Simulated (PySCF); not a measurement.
C6H17N2Si, charge -1, multiplicity 1.

```xyz
26

C      3.4341     1.4205    -0.0498
C      2.9977    -0.0482     0.1145
N      1.6720    -0.2711    -0.3444
Si     0.4839    -1.1270     0.4317
N     -1.0909    -0.2955     0.3043
C     -2.3399    -0.9862     0.4705
C     -3.3341    -0.8133    -0.6887
C     -1.1276     1.1534     0.3540
C     -1.0037     1.8268    -1.0181
H      4.4855     1.5760     0.2577
H      2.7856     2.0738     0.5554
H      3.3216     1.7229    -1.1030
H      3.7571    -0.6622    -0.4350
H      3.1599    -0.3151     1.1924
H      0.7923    -1.3782     1.9183
H      0.0630    -2.5128    -0.0534
H     -2.1229    -2.0602     0.5832
H     -2.8523    -0.6773     1.4113
H     -2.8738    -1.1457    -1.6301
H     -3.6267     0.2403    -0.8070
H     -4.2507    -1.4009    -0.5109
H     -0.2912     1.5188     0.9740
H     -2.0587     1.4812     0.8575
H     -1.8313     1.5352    -1.6816
H     -1.0026     2.9268    -0.9197
H     -0.0554     1.5025    -1.4671
```
Charge -1, spin multiplicity 1.

Geometry optimised at B3LYP-D3(BJ)/def2-SVPD. The multiplicity is an assumed one; no other spin state was optimised. The isomer is the one that the SMILES or the coordinates give; other isomers of the formula were not compared. The values are those of a single conformer.

All values below come from PBE/pcSseg-1 run with PySCF. Non-relativistic, no solvent.

Computed absolute GIAO shielding of each atom: isotropic value and principal components (ppm):
| atom | σ(iso) | σ11 | σ22 | σ33 | span |
|---|---|---|---|---|---|
| C1 | 149.8 | 128.8 | 141.3 | 179.3 | 50.5 |
| C2 | 124.8 | 103.6 | 112.3 | 158.5 | 54.9 |
| N3 | 147.5 | 60.4 | 143.4 | 238.6 | 178.2 |
| Si4 | 388.1 | 300.7 | 342.1 | 521.6 | 220.8 |
| N5 | 193.7 | 176.3 | 201.9 | 202.8 | 26.6 |
| C6 | 131.5 | 103.6 | 127.8 | 163.3 | 59.7 |
| C7 | 157.7 | 137.3 | 157.3 | 178.4 | 41.2 |
| C8 | 130.4 | 99.6 | 129.8 | 161.8 | 62.2 |
| C9 | 155.4 | 136.8 | 149.4 | 180.0 | 43.2 |
| H10 | 30.2 | 26.7 | 27.5 | 36.5 | 9.8 |
| H11 | 30.6 | 28.3 | 29.9 | 33.7 | 5.4 |
| H12 | 30.2 | 27.7 | 29.2 | 33.6 | 5.9 |
| H13 | 27.1 | 20.7 | 26.6 | 34.0 | 13.3 |
| H14 | 27.2 | 22.9 | 26.5 | 32.2 | 9.3 |
| H15 | 25.2 | 21.6 | 23.7 | 30.2 | 8.6 |
| H16 | 25.5 | 21.5 | 24.4 | 30.5 | 9.0 |
| H17 | 27.9 | 22.6 | 28.4 | 32.6 | 10.1 |
| H18 | 28.8 | 22.4 | 29.3 | 34.8 | 12.4 |
| H19 | 30.5 | 27.9 | 28.9 | 34.7 | 6.8 |
| H20 | 30.2 | 26.3 | 30.7 | 33.7 | 7.4 |
| H21 | 30.7 | 26.6 | 27.8 | 37.6 | 11.0 |
| H22 | 27.5 | 24.3 | 26.7 | 31.4 | 7.1 |
| H23 | 29.4 | 25.5 | 29.1 | 33.6 | 8.1 |
| H24 | 30.9 | 26.9 | 31.4 | 34.4 | 7.5 |
| H25 | 30.9 | 27.3 | 27.7 | 37.6 | 10.3 |
| H26 | 28.4 | 22.8 | 28.8 | 33.6 | 10.8 |
